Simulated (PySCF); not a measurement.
Unknowns

Computed data (PySCF 2.14): shieldings: GIAO PBE0/pcSseg-1, geometry from GFN2-xTB. One conformer, no solvent, equivalent nuclei averaged, non-relativistic.

Chemical shifts δ = σref − σ; TMS for ¹H (σref 31.72) and ¹³C (σref 186.93), all at this level. Splittings of carbon signals by F and P are missing where no couplings were computed. Where no couplings were computed, multiplicities follow the n + 1 count of equivalent neighbours, and m marks all less simple cases (inequivalent or close neighbours, rings, F or P nearby). Shifts are as computed. Against solution values, carbons near 30 ppm lie about +3 ppm off and those near 130 ppm about +5 ppm; carbons on Cl a further +6 ppm. Of 1211 compounds with measured shifts, 218 miss one by over three times the rms of a fit or turn the order of signals round; such compounds aren't used in these exercises. Carbons bonded to Cl come out too deshielded.

**Question.** C8H4F4O. ¹H NMR (400 MHz, computed): δ 8.74 (m, 1H), 8.31 (m, 1H), 8.10 (m, 1H), 8.02 (m, 1H). ¹³C{¹H} NMR (computed): δ 160.6 (C), 141.7 (C), 141.5 (CH), 141.3 (CH), 137.7 (CH), 133.7 (CH), 132.1 (C), 128.1 (C). Give a structure.

**Answer.** `c1(C(F)(F)F)c(C(=O)F)cccc1`. The formula gives 5 degrees of unsaturation (1 ring in the answer). 8 carbon signals for 8 carbons: no two carbons are equivalent. Carbon types of the structure: 4 × C, 4 × CH, which accounts for all hydrogens. δC 160.6: carbonyl carbon. δC 141.5, 141.3, 137.7, 133.7: aromatic CH. δC 132.1: CF3 carbon; 3 electronegative neighbours deshield it. δH 8.74, 8.31, 8.10, 8.02: hydrogen on an aromatic CH.

The data come from this structure; uniqueness wasn't tested.

**Question.** C8H8ClF. ¹H NMR (300 MHz, computed): δ 7.15 (m, 1H), 6.91 (m, 1H), 6.28 (m, 1H), 4.43 (m, 1H), 3.25 (m, 1H), 2.13 (s, 3H). ¹³C{¹H} NMR (computed): δ 160.1 (C), 150.6 (CH), 149.5 (CH), 138.9 (CH), 115.6 (C), 97.3 (CH), 56.2 (CH), 16.6 (CH3). Give a structure.

**Answer.** `CC1=C[C@@H]2C=C[C@@]1(F)[C@@H]2Cl`. The formula gives 4 degrees of unsaturation (2 rings in the answer). 8 carbon signals for 8 carbons: no two carbons are equivalent. Carbon types of the structure: 2 × C, 5 × CH, 1 × CH3, which accounts for all hydrogens. δC 160.1: fully substituted alkene carbon; as expected for a trigonal carbon in a double bond. δC 150.6, 149.5, 138.9: alkene CH; as expected for a trigonal carbon in a double bond. δC 115.6: allylic fully substituted sp3 carbon bonded to F; pulled downfield by the heteroatom. δC 97.3: sp3 CH bonded to Cl; deshielded by the electronegative neighbour.

The data come from this structure; uniqueness wasn't tested.

Run times: of two timed runs behind this (PBE0/pcSseg-1 NMR shielding; inputs of 17 to 18 atoms), the shorter took 72 s of wall time and the longer 2.6 min, on one thread (processor not recorded).
